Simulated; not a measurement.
Complexes of Cu with 10 d electrons: PBE-D4/def2-TZVP single points on relaxed structures, gas phase. Core potentials for I, no spin–orbit coupling. Binding counts from free atoms in the multiplicity of their measured ground term, without zero-point energy. Names give formal oxidation states. A dash marks a value that wasn't run or was left out as unsound. The structures are stationary points that may keep the symmetry of their start. Remarks come from the PBE and PBE0 runs and from stability tests at other levels; not every state was tested. HOMO above LUMO (over both spins in singlets and doublets, within one spin in higher multiplets; at PBE or PBE0), or a gap under 0.15 eV within one spin, warns that the state may not be the lowest or that an electron is smeared out.

```
                     species  atoms    state             geometry  HOMO (eV)  LUMO (eV)  gap (eV)  vertical IE (eV)  vertical triplet (eV)  binding per atom (eV)  point group (within 0.1 Å)                                                                                                            remarks
    Cu(CNMe)(NH2) (C2H5CuN2)     10  singlet   r2SCAN-D4/def2-SVP      -3.96      -1.66      2.30              7.17                   3.37                   3.97                           –                                                                                                                  –
    Cu(SMe2)(OMe) (C3H9CuOS)     15  singlet   r2SCAN-D4/def2-SVP      -4.21      -1.29      2.92              7.38                   3.88                   3.74                           –                                                             gap within one spin near zero at PBE or PBE0 (triplet)
        Cu(NH3)(OH) (CuNOH4)      7  singlet  r2SCAN-D4/def2-TZVP      -4.03      -1.33      2.71              7.91                   3.60                   3.26                           –                                                                                                                  –
Cu(hfac)(C2Me2) (C9H7CuF6O2)     25  singlet      PBE-D4/def2-SVP      -5.81      -3.22      2.59              8.35                   2.63                   4.79                           –                                                          gap within one spin near zero at PBE or PBE0 (+1 doublet)
             Cu(CO)I (CuCIO)      4  singlet     PBE0-D4/def2-SVP      -6.03      -3.46      2.57              9.06                   3.82                   4.16                         C∞v  gap within one spin near zero at PBE or PBE0 (+1 doublet), gap within one spin near zero at PBE or PBE0 (triplet)
          Cu(NH3)Me (CH6CuN)      9  singlet    PBE0-D4/def2-TZVP      -4.39      -1.12      3.26              7.72                   3.86                   3.38                           –                                                                                                                  –
```

Question: Estimate the rows for [Cu(C2H2)2]+ (C4H4Cu⁺) (singlet, B3LYP-D4/def2-SVP geometry); Cu(PH3)H (CuPH4) (singlet, PBE0-D4/def2-TZVP geometry); Cu(CO)(SiH3) (CH3CuOSi) (singlet, B3LYP-D4/def2-SVP geometry).

Answer: 
| species | atoms | state | geometry | HOMO (eV) | LUMO (eV) | gap (eV) | vertical IE (eV) | vertical triplet (eV) | binding per atom (eV) | point group (within 0.1 Å) | remarks |
| --- | --- | --- | --- | --- | --- | --- | --- | --- | --- | --- | --- |
| [Cu(C2H2)2]+ (C4H4Cu⁺) | 9 | singlet | B3LYP-D4/def2-SVP | -11.95 | -7.13 | 4.82 | 15.44 | 4.96 | – | D2d | gap within one spin near zero at PBE or PBE0 (+2 doublet), gap within one spin near zero at PBE or PBE0 (triplet) |
| Cu(PH3)H (CuPH4) | 6 | singlet | PBE0-D4/def2-TZVP | -5.15 | -1.50 | 3.65 | 8.57 | 4.26 | 2.41 | C3v | – |
| Cu(CO)(SiH3) (CH3CuOSi) | 7 | singlet | B3LYP-D4/def2-SVP | -5.86 | -3.50 | 2.36 | 8.80 | 3.18 | 3.62 | C3v | – |

The gap (eV) runs from 2.30 (Cu(CNMe)(NH2)) to 4.82 ([Cu(C2H2)2]+). The vertical IE (eV) runs from 7.17 (Cu(CNMe)(NH2)) to 15.44 ([Cu(C2H2)2]+). The vertical triplet (eV) runs from 2.63 (Cu(hfac)(C2Me2)) to 4.96 ([Cu(C2H2)2]+).

Timing: 47 of the runs behind this (inputs of 4 to 25 atoms) needed 0.45 to 67 s of wall time each (median 4 s), on 2 to 4 threads of various AMD EPYC, Arm Neoverse and Intel Xeon processors, plus one NVIDIA H100 GPU for 6 of the runs. Among them: PBE0-D4/def2-TZVP single point (9 runs, 4 to 25 atoms), 0.7 to 6.5 s each on 2 to 4 threads, plus one NVIDIA H100 GPU for one of the runs; PBE-D4/def2-TZVP single point (29 runs, 4 to 25 atoms), 0.45 to 17 s each on 2 to 4 threads, plus one NVIDIA H100 GPU for 4 of the runs; PBE0-D4/def2-TZVP relaxation (2 runs, 6 to 9 atoms), 6 s each on 4 threads; PBE0-D4/def2-SVP relaxation (4 atoms), 9 s on 4 threads; r2SCAN-D4/def2-SVP relaxation (2 runs, 10 to 15 atoms), 20 to 22 s each on 4 threads; PBE-D4/def2-SVP relaxation (25 atoms), 67 s on one NVIDIA H100 GPU, with 2 threads. Launch command of the longest: `dft run in.yaml --threads 2 --pin off --events-out ev --progress --plain --max-ram 31744MiB --backend cuda --devices 0, --max-vram 18GiB`. This isn't a like-for-like benchmark. The hosts and some GPUs were shared, and the program was a development build.
